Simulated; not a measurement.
Species: Pu64+. Configuration: [Ar] 3d10 4s2 (the NIST ground configuration).

Method: scalar-relativistic Kohn-Sham, exchange-only LDA, spin-polarised, spherical densities, point nucleus; computed with a radial shooting solver on a logarithmic mesh with Libxc functionals.

Energy parts (hartree):
part                   energy
total             -25951.9209
kinetic            31466.8779
electron-nucleus  -61072.8025
Hartree             3966.7103
exchange            -312.7066

Orbitals (lengths in bohr, moments of r in powers of bohr):
orbital  occ.  eigenvalue (hartree)      <r^2>
1s          2             -4644.949  0.0002457
2s          2             -994.4055   0.003648
2p          6             -845.4457   0.003297
3s          2             -354.6028    0.02261
3p          6             -312.9444    0.02412
3d         10             -279.8682    0.01977
4s          2             -176.2546    0.08585

The highest occupied level is 4s at -4796.1 eV. The density falls to 0.001 e/bohr^3 at r = 0.68 bohr.

The calculation behind this took 0.16 s on one thread (processor not recorded).
